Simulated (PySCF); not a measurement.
## A survey of ²⁹Si NMR shifts

PySCF 2.14 calculation with GFN2-xTB structure and shielding tensors at PBE0/pcSseg-1 (GIAO); rapidly exchanging positions averaged, one conformer, non-relativistic Hamiltonian, gas phase.

Shieldings were converted by a linear fit to measured shifts: ²⁹Si (scatter 8.9 ppm rms, 25.8 ppm with the 6 outliers that the fit left out vs TMS, solution or neat liquid). Occasional misses reach two or three times the rms, and more in compound classes unlike the fitted ones.

Question: Give the ²⁹Si shifts of `FC(F)(F)/P=P/C[SiH3]`, `C#C[SiH2][Si@H](F)[SiH2][SiH3]`, `O=C(OCC(F)(F)F)[SiH2]F`.

Answer: 
| compound | environment | δ (ppm) |
| --- | --- | --- |
| FC(F)(F)/P=P/C[SiH3] | silicon bonded to C, 3 H | -58.6 |
| [CH:1]#[C:2][SiH2:3][Si@H:4]([F:5])[SiH2:6][SiH3:7] | Si4: silicon bonded to F, 2 Si, H | 16.3 |
| [CH:1]#[C:2][SiH2:3][Si@H:4]([F:5])[SiH2:6][SiH3:7] | Si3: silicon bonded to C, Si, 2 H | -89.8 |
| [CH:1]#[C:2][SiH2:3][Si@H:4]([F:5])[SiH2:6][SiH3:7] | Si7: silicon bonded to Si, 3 H | -102.4 |
| [CH:1]#[C:2][SiH2:3][Si@H:4]([F:5])[SiH2:6][SiH3:7] | Si6: silicon bonded to 2 Si, 2 H | -110.0 |
| O=C(OCC(F)(F)F)[SiH2]F | silicon bonded to C, F, 2 H | -20.7 |

Question: Order these by ²⁹Si shift, lowest first.
A. CS[Si@H](S)C(C)(F)F
B. C=CO[SiH2]C(C)C
C. N#CC([SiH3])=C(F)F
D. CC/C=C/CO[SiH3]
E. C=C(C#N)[SiH](F)F
F. COC(=O)[SiH](O)O

Answer: C (-66.1 ppm, silicon bonded to C, 3 H), F (-50.9 ppm, silicon bonded to C, 2 O, H), D (-39.1 ppm, silicon bonded to O, 3 H), E (-30.5 ppm, silicon bonded to C, 2 F, H), B (-17.8 ppm, silicon bonded to C, O, 2 H), A (5.7 ppm, silicon bonded to C, 2 S, H).

Timing: 9 timed runs behind this (PBE0/pcSseg-1 NMR shielding; inputs of 10 to 19 atoms) took 15 s to 1.7 min of wall time each (median 28 s), on one thread of various AMD EPYC, Arm Neoverse and Intel Xeon processors. The hosts were shared with other jobs, which can slow a run.
